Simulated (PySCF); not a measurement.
PySCF input file for Ga(H)2(SeH) (GaH3Se), SMILES [GaH2][SeH], CAM-B3LYP/def2-TZVPD. Geometry: PBE0-D3(BJ)/def2-TZVP.

```python
import numpy as np
from pyscf import gto, scf, dft, lo
from pyscf.data import radii
from pyscf.prop.polarizability import rks as pol

mol = gto.M(
    atom='''
    Ga    0.00223591   -1.17600289    0.00000000
    H    -1.39708901   -1.86571572   -0.00000000
    H     1.38977374   -1.88879507   -0.00000000
    Se   -0.04357791    1.14543374   -0.00000000
    H     1.41965101    1.26585340    0.00000000
    ''',
    basis='def2-TZVPD',
    charge=0,
    spin=0,
    symmetry=True,
    max_memory=1600,
    verbose=4,
)
mf = dft.RKS(mol, xc='cam-b3lyp').density_fit(auxbasis='def2-universal-jkfit')
mf.grids.level = 3
mf.conv_tol = 1e-10
mf.max_cycle = 100
mf.kernel()
mf.analyze()

# [left out here: the lines that compute and print the populations, bond orders and multipoles]
```

It prints:

```
PySCF version 2.14.0

[INPUT] verbose = 4
[INPUT] num. atoms = 5
[INPUT] num. electrons = 68
[INPUT] charge = 0
[INPUT] spin (= nelec alpha-beta = 2S) = 0
[INPUT] symmetry True subgroup None
[INPUT] Mole.unit = angstrom
[INPUT] Symbol           X                Y                Z      unit          X                Y                Z       unit  Magmom
[INPUT]  1 Ga     0.002235910000  -1.176002890000   0.000000000000 AA    0.004225257539  -2.222323383797   0.000000000000 Bohr   0.0
[INPUT]  2 H     -1.397089010000  -1.865715720000   0.000000000000 AA   -2.640115600540  -3.525691737096   0.000000000000 Bohr   0.0
[INPUT]  3 H      1.389773740000  -1.888795070000   0.000000000000 AA    2.626291743712  -3.569305387729   0.000000000000 Bohr   0.0
[INPUT]  4 Se    -0.043577910000   1.145433740000   0.000000000000 AA   -0.082350314981   2.164556062436   0.000000000000 Bohr   0.0
[INPUT]  5 H      1.419651010000   1.265853400000   0.000000000000 AA    2.682751601362   2.392116239850   0.000000000000 Bohr   0.0

nuclear repulsion = 290.606143167647
point group symmetry = Cs
symmetry origin: [2.77900905e-10 5.00221647e-09 0.00000000e+00]
symmetry axis x: [1.00000000e+00 2.71665985e-10 0.00000000e+00]
symmetry axis y: [-2.71665985e-10  1.00000000e+00  0.00000000e+00]
symmetry axis z: [0. 0. 1.]
num. orbitals of irrep A' = 95
num. orbitals of irrep A" = 43
number of shells = 52
number of NR pGTOs = 251
number of NR cGTOs = 138
basis = def2-TZVPD
ecp = {}


[settings echo left out]
init E= -4327.02652620147
HOMO (A") = -0.306350999227742  LUMO (A") = -0.0473457760072549  gap/eV = 7.04789
cycle= 1 E= -4328.41413301554  delta_E= -1.39  |g|= 0.779  |ddm|=  1.8
HOMO (A") = -0.296999615960717  LUMO (A") = -0.0535088185107102  gap/eV = 6.62572
cycle= 2 E= -4328.40168064971  delta_E= 0.0125  |g|= 0.93  |ddm|= 0.944
HOMO (A") = -0.312391025599366  LUMO (A") = -0.0288536838432236  gap/eV = 7.71544
cycle= 3 E= -4328.47289383003  delta_E= -0.0712  |g|= 0.066  |ddm|= 0.51
HOMO (A") = -0.315364604630583  LUMO (A") = -0.0272587646915068  gap/eV = 7.83976
cycle= 4 E= -4328.47327582186  delta_E= -0.000382  |g|= 0.00838  |ddm|= 0.0423
HOMO (A") = -0.316182925989248  LUMO (A") = -0.0268727273686711  gap/eV = 7.87253
cycle= 5 E= -4328.47330225172  delta_E= -2.64e-05  |g|= 0.00224  |ddm|= 0.0161
HOMO (A") = -0.315655928509076  LUMO (A") = -0.0268954316180254  gap/eV = 7.85757
cycle= 6 E= -4328.4733038272  delta_E= -1.58e-06  |g|= 0.000937  |ddm|= 0.00381
HOMO (A") = -0.315856494781197  LUMO (A") = -0.026875516340616  gap/eV = 7.86357
cycle= 7 E= -4328.47330404621  delta_E= -2.19e-07  |g|= 0.00023  |ddm|= 0.0012
HOMO (A") = -0.315838139744313  LUMO (A") = -0.026885287629125  gap/eV = 7.86281
cycle= 8 E= -4328.47330406322  delta_E= -1.7e-08  |g|= 4.7e-05  |ddm|= 0.000255
HOMO (A") = -0.315832590218029  LUMO (A") = -0.0268837484925641  gap/eV = 7.86270
cycle= 9 E= -4328.47330406426  delta_E= -1.03e-09  |g|= 1.07e-05  |ddm|= 8.24e-05
HOMO (A") = -0.315834802189964  LUMO (A") = -0.0268833257220513  gap/eV = 7.86277
cycle= 10 E= -4328.47330406429  delta_E= -3.64e-11  |g|= 2.66e-06  |ddm|= 2.19e-05
HOMO (A") = -0.315835257883473  LUMO (A") = -0.0268836996946318  gap/eV = 7.86277
Extra cycle  E= -4328.4733040643  delta_E= -1.82e-12  |g|= 2.31e-06  |ddm|= 5.35e-06
converged SCF energy = -4328.4733040643
**** SCF Summaries ****
Total Energy =                       -4328.473304064295917
Nuclear Repulsion Energy =             290.606143167647247
One-electron Energy =                -6609.221287165888498
Two-electron Energy =                 1990.141839933945903
Two-electron Coulomb Energy =         2153.688156859535866
DFT Exchange-Correlation Energy =     -163.546316925589963
HOMO-LUMO gap [eV] =                     7.862772390957042
Wave-function symmetry = A'
occupancy for each irrep:     A'   A"
                              25    9
**** MO energy ****
MO #1 (A' #1), energy= -453.955374576297 occ= 2
MO #2 (A' #2), energy= -372.641396369195 occ= 2
MO #3 (A' #3), energy= -58.1353579802031 occ= 2
MO #4 (A' #4), energy= -52.1897479336716 occ= 2
MO #5 (A' #5), energy= -52.1884794411363 occ= 2
MO #6 (A" #1), energy= -52.1875149163923 occ= 2
MO #7 (A' #6), energy= -46.0011754581363 occ= 2
MO #8 (A" #2), energy= -40.7570032731834 occ= 2
MO #9 (A' #7), energy= -40.7534611534684 occ= 2
MO #10 (A' #8), energy= -40.7525680900598 occ= 2
MO #11 (A' #9), energy= -7.88373160792682 occ= 2
MO #12 (A' #10), energy= -5.82978331837818 occ= 2
MO #13 (A' #11), energy= -5.82540228696539 occ= 2
MO #14 (A" #3), energy= -5.82194626504734 occ= 2
MO #15 (A' #12), energy= -5.58738537505321 occ= 2
MO #16 (A" #4), energy= -3.87806111487609 occ= 2
MO #17 (A' #13), energy= -3.86941590454163 occ= 2
MO #18 (A' #14), energy= -3.86665620071265 occ= 2
MO #19 (A' #15), energy= -2.18456602776872 occ= 2
MO #20 (A' #16), energy= -2.18322045318642 occ= 2
MO #21 (A" #5), energy= -2.18019818839287 occ= 2
MO #22 (A" #6), energy= -2.17676075322932 occ= 2
[...]
MO #102 (A' #70), energy= 1.44624217643446 occ= 0
MO #103 (A" #33), energy= 1.4757407712116 occ= 0
MO #104 (A' #71), energy= 1.5213052299753 occ= 0
MO #105 (A" #34), energy= 1.58308526796869 occ= 0
MO #106 (A' #72), energy= 1.58913394174493 occ= 0
MO #107 (A' #73), energy= 1.6562349922645 occ= 0
MO #108 (A' #74), energy= 1.71959712120084 occ= 0
MO #109 (A' #75), energy= 1.74635949843058 occ= 0
MO #110 (A" #35), energy= 1.74980581041351 occ= 0
MO #111 (A' #76), energy= 1.84695535371974 occ= 0
MO #112 (A" #36), energy= 1.93003969220166 occ= 0
MO #113 (A" #37), energy= 1.93480147597304 occ= 0
MO #114 (A' #77), energy= 1.93995833285376 occ= 0
MO #115 (A" #38), energy= 2.0264492645772 occ= 0
MO #116 (A' #78), energy= 2.07578677421696 occ= 0
MO #117 (A' #79), energy= 2.22748847849703 occ= 0
MO #118 (A' #80), energy= 2.39828926298797 occ= 0
MO #119 (A" #39), energy= 2.42011362095257 occ= 0
MO #120 (A' #81), energy= 2.43091900836051 occ= 0
MO #121 (A" #40), energy= 2.45408274691393 occ= 0
MO #122 (A' #82), energy= 2.4915825423318 occ= 0
MO #123 (A' #83), energy= 2.52160633746745 occ= 0
MO #124 (A' #84), energy= 2.59232280757867 occ= 0
MO #125 (A' #85), energy= 2.65122898090885 occ= 0
MO #126 (A' #86), energy= 2.88896305994361 occ= 0
MO #127 (A' #87), energy= 2.9554524040398 occ= 0
MO #128 (A' #88), energy= 3.01891247367861 occ= 0
MO #129 (A" #41), energy= 3.30046005861609 occ= 0
MO #130 (A" #42), energy= 3.64070319822759 occ= 0
MO #131 (A" #43), energy= 3.65607031661706 occ= 0
MO #132 (A' #89), energy= 3.66901913141502 occ= 0
MO #133 (A' #90), energy= 3.71326188608411 occ= 0
MO #134 (A' #91), energy= 3.74700971383237 occ= 0
MO #135 (A' #92), energy= 3.82869013440572 occ= 0
MO #136 (A' #93), energy= 4.17825836839659 occ= 0
MO #137 (A' #94), energy= 5.18431514103876 occ= 0
MO #138 (A' #95), energy= 6.92096112050619 occ= 0
 ** Mulliken pop on meta-lowdin orthogonal AOs  **
 ** Mulliken pop  **
pop of  0 Ga 1s           1.99997
pop of  0 Ga 2s           1.99964
pop of  0 Ga 3s           1.99778
pop of  0 Ga 4s           1.09293
pop of  0 Ga 5s           0.00699
pop of  0 Ga 6s           0.00066
pop of  0 Ga 7s           0.00057
pop of  0 Ga 2px          1.99996
pop of  0 Ga 2py          1.99996
pop of  0 Ga 2pz          1.99996
pop of  0 Ga 3px          1.99988
pop of  0 Ga 3py          1.99983
pop of  0 Ga 3pz          1.99981
pop of  0 Ga 4px          0.83347
pop of  0 Ga 4py          0.60143
pop of  0 Ga 4pz          0.18090
pop of  0 Ga 5px          0.01083
pop of  0 Ga 5py          0.01052
pop of  0 Ga 5pz          0.00074
pop of  0 Ga 6px          0.00026
pop of  0 Ga 6py          0.00018
pop of  0 Ga 6pz          0.00008
pop of  0 Ga 3dxy         1.99768
pop of  0 Ga 3dyz         1.99919
pop of  0 Ga 3dz^2        1.99786
pop of  0 Ga 3dxz         1.99921
pop of  0 Ga 3dx2-y2      1.99789
pop of  0 Ga 4dxy         0.00211
pop of  0 Ga 4dyz         0.00235
pop of  0 Ga 4dz^2        0.00125
pop of  0 Ga 4dxz         0.00037
pop of  0 Ga 4dx2-y2      0.00265
pop of  0 Ga 5dxy         0.00044
pop of  0 Ga 5dyz         0.00218
pop of  0 Ga 5dz^2        0.00089
pop of  0 Ga 5dxz         0.00025
pop of  0 Ga 5dx2-y2      0.00146
pop of  0 Ga 6dxy         0.00062
pop of  0 Ga 6dyz         0.00004
pop of  0 Ga 6dz^2        0.00014
pop of  0 Ga 6dxz         0.00003
pop of  0 Ga 6dx2-y2      0.00029
pop of  0 Ga 7dxy         0.00056
pop of  0 Ga 7dyz         0.00006
pop of  0 Ga 7dz^2        0.00007
pop of  0 Ga 7dxz         0.00005
pop of  0 Ga 7dx2-y2      0.00009
pop of  0 Ga 4f-3         0.00143
pop of  0 Ga 4f-2         0.00000
pop of  0 Ga 4f-1         0.00023
pop of  0 Ga 4f+0         0.00027
pop of  0 Ga 4f+1         0.00016
pop of  0 Ga 4f+2         0.00025
pop of  0 Ga 4f+3         0.00014
pop of  1 H 1s            1.05681
pop of  1 H 2s            0.00169
pop of  1 H 3s            0.00023
pop of  1 H 2px           0.00186
pop of  1 H 2py           0.00062
pop of  1 H 2pz           0.00010
pop of  1 H 3px           0.00043
pop of  1 H 3py           0.00075
pop of  1 H 3pz           0.00010
pop of  2 H 1s            1.05800
pop of  2 H 2s            0.00174
pop of  2 H 3s            0.00035
pop of  2 H 2px           0.00181
pop of  2 H 2py           0.00073
pop of  2 H 2pz           0.00010
pop of  2 H 3px           0.00045
pop of  2 H 3py           0.00061
pop of  2 H 3pz           0.00009
pop of  3 Se 1s           1.99997
pop of  3 Se 2s           1.99961
pop of  3 Se 3s           1.99869
pop of  3 Se 4s           1.72551
pop of  3 Se 5s           0.00268
pop of  3 Se 6s           0.00158
pop of  3 Se 7s           0.00064
pop of  3 Se 2px          1.99998
pop of  3 Se 2py          1.99998
pop of  3 Se 2pz          1.99998
pop of  3 Se 3px          1.99975
pop of  3 Se 3py          1.99978
pop of  3 Se 3pz          1.99981
pop of  3 Se 4px          1.17617
pop of  3 Se 4py          1.44476
pop of  3 Se 4pz          1.80688
pop of  3 Se 5px          0.00820
pop of  3 Se 5py          0.00370
pop of  3 Se 5pz          0.00006
pop of  3 Se 6px          0.00053
pop of  3 Se 6py          0.00024
pop of  3 Se 6pz          0.00033
pop of  3 Se 7px          0.00011
pop of  3 Se 7py          0.00033
pop of  3 Se 7pz          0.00042
pop of  3 Se 3dxy         1.99983
pop of  3 Se 3dyz         1.99987
pop of  3 Se 3dz^2        1.99985
pop of  3 Se 3dxz         1.99986
pop of  3 Se 3dx2-y2      1.99977
pop of  3 Se 4dxy         0.00161
pop of  3 Se 4dyz         0.00311
pop of  3 Se 4dz^2        0.00521
pop of  3 Se 4dxz         0.00123
pop of  3 Se 4dx2-y2      0.00925
pop of  3 Se 5dxy         0.00067
pop of  3 Se 5dyz         0.00012
pop of  3 Se 5dz^2        0.00036
pop of  3 Se 5dxz         0.00009
pop of  3 Se 5dx2-y2      0.00055
pop of  3 Se 6dxy         0.00030
pop of  3 Se 6dyz         0.00008
pop of  3 Se 6dz^2        0.00006
pop of  3 Se 6dxz         0.00000
pop of  3 Se 6dx2-y2      0.00008
pop of  3 Se 7dxy         0.00015
pop of  3 Se 7dyz         0.00012
pop of  3 Se 7dz^2        0.00001
pop of  3 Se 7dxz         0.00000
pop of  3 Se 7dx2-y2      0.00003
pop of  3 Se 4f-3         0.00023
pop of  3 Se 4f-2         0.00001
pop of  3 Se 4f-1         0.00035
pop of  3 Se 4f+0         0.00043
pop of  3 Se 4f+1         0.00043
pop of  3 Se 4f+2         0.00003
pop of  3 Se 4f+3         0.00025
pop of  4 H 1s            0.92042
pop of  4 H 2s            0.00555
pop of  4 H 3s            0.00079
pop of  4 H 2px           0.00305
pop of  4 H 2py           0.00053
pop of  4 H 2pz           0.00136
pop of  4 H 3px           0.00076
pop of  4 H 3py           0.00076
pop of  4 H 3pz           0.00005
 [note: PySCF takes these on meta-Lowdin orbitals]
 ** Mulliken atomic charges  **
charge of    0Ga =      0.25343
charge of    1H =     -0.06260
charge of    2H =     -0.06389
charge of    3Se =     -0.19367
charge of    4H =      0.06673
Dipole moment(X, Y, Z, Debye):  0.54866, -0.85654,  0.00000
Mulliken charges [ 0.4494 -0.1341 -0.1367 -0.3039  0.1252] spin [0. 0. 0. 0. 0.]
lowdin charges [ 0.262  -0.1496 -0.1463  0.2759 -0.242 ] spin [0. 0. 0. 0. 0.]
meta_lowdin charges [ 0.2534 -0.0626 -0.0639 -0.1937  0.0667] spin [0. 0. 0. 0. 0.]
IAO charges [ 0.4114 -0.1288 -0.1317 -0.2077  0.0567] spin [0. 0. 0. 0. 0.]
bond order Ga1-H2: Mayer 0.933, Wiberg (Lowdin) 0.937
bond order Ga1-H3: Mayer 0.934, Wiberg (Lowdin) 0.932
bond order H2-H3: Mayer 0.036, Wiberg (Lowdin) 0.132
bond order Ga1-Se4: Mayer 1.213, Wiberg (Lowdin) 1.750
bond order H2-Se4: Mayer 0.030, Wiberg (Lowdin) 0.206
bond order H3-Se4: Mayer 0.037, Wiberg (Lowdin) 0.205
bond order Ga1-H5: Mayer 0.011, Wiberg (Lowdin) 0.236
bond order Se4-H5: Mayer 0.980, Wiberg (Lowdin) 1.455
dipole / D [ 0.5487 -0.8565  0.    ] traceless quadrupole (Buckingham) / D A [[ 0.2903  1.6337  0.    ]
 [ 1.6337 -1.4652  0.    ]
 [ 0.      0.      1.1748]]
ESP charges [ 0.4514 -0.125  -0.1514 -0.2856  0.1106]
Isotropic polarizability 61.7153011664
Polarizability anisotropy 26.325307521
```

Self-consistency was reached.

Cost: very roughly 19 core-seconds.
